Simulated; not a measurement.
Reactions of C2H5BCl2, SMILES `BCC(Cl)Cl`.

Isolated molecules relaxed with PBE0-D4/def2-TZVP; ΔE leaves out vibrations. CCSD(T)/CBS is the MP2 limit (def2-TZVPP, def2-QZVPP) plus CCSD(T) − MP2 in def2-TZVPP, frozen cores. This one scheme is used for every species. Functionals use def2-TZVPP. For Br, Ge outer-core shells are correlated without core-valence functions, which leaves a few kJ/mol of doubt a bond. Scalar relativity is left out up to krypton. Each species was taken in one conformer, which may not be the lowest. Close contacts that the SMILES don't draw, and that count in the energies: Cl···Al 2.53 Å in `[AlH2][CH2]C(Cl)Cl`; Cl···B 2.11 Å in `BC(C)(Cl)Cl`.

```csv
reaction,CCSD(T)/CBS(def2) (kJ/mol)
`BCC(Cl)Cl` + `[NH2][GeH3]` → `BC[NH][GeH3]` + `ClCCl`,68
`BCC(Cl)Cl` + HBr → `BCC(Cl)Br` + HCl,?
`BCC(Cl)Cl` + `[AlH3]` → `[AlH2][CH2]C(Cl)Cl` + BH₃,-8
`BCC(Cl)Cl` + H₂ → `ClCCl` + `BC`,-45
`BCC(Cl)Cl` + `N#CO` → `BCOC#N` + `ClCCl`,57
`BCC(Cl)Cl` + `C1C[SiH2]1` → `BC1C[SiH2]1` + `CC(Cl)Cl`,-65
`BCC(Cl)Cl` + `C[SiH2]S[SiH3]` → `BC[SiH2]S[SiH3]` + `CC(Cl)Cl`,-16
`BCC(Cl)Cl` + `N=CO` → `BOC=N` + `CC(Cl)Cl`,-111
`BCC(Cl)Cl` + `NC(=O)S` → `BNC(=O)S` + `CC(Cl)Cl`,?
`BCC(Cl)Cl` → `BC(C)(Cl)Cl`,?
```

**Question.** Fill in the missing values. (Estimate.)

**Answer.** The program gave: `BCC(Cl)Cl` + HBr → `BCC(Cl)Br` + HCl: -6.8 kJ/mol; `BCC(Cl)Cl` + `NC(=O)S` → `BNC(=O)S` + `CC(Cl)Cl`: -125.9 kJ/mol; `BCC(Cl)Cl` → `BC(C)(Cl)Cl`: -12.3 kJ/mol.

Largest T1 diagnostic: 0.016, for `BNC(=O)S`.

Wall times of runs on species here (2 to 14 atoms): PBE0-D4/def2-TZVPP single point (24 runs), 0.05 to 6 s each; PBE0-D4/def2-TZVP relaxation (24 runs), 0.15 s to 1.8 min each; MP2/def2-QZVPP single point (15 runs), 7.5 to 49 s each; PBE0-D4/def2-TZVP vibrational analysis (21 runs), 0.15 s to 3.2 min each. They ran on 2 to 4 threads of various AMD EPYC, Arm Neoverse and Intel Xeon processors (where recorded). Some hosts were shared, so the times are rough. The program was a development build.
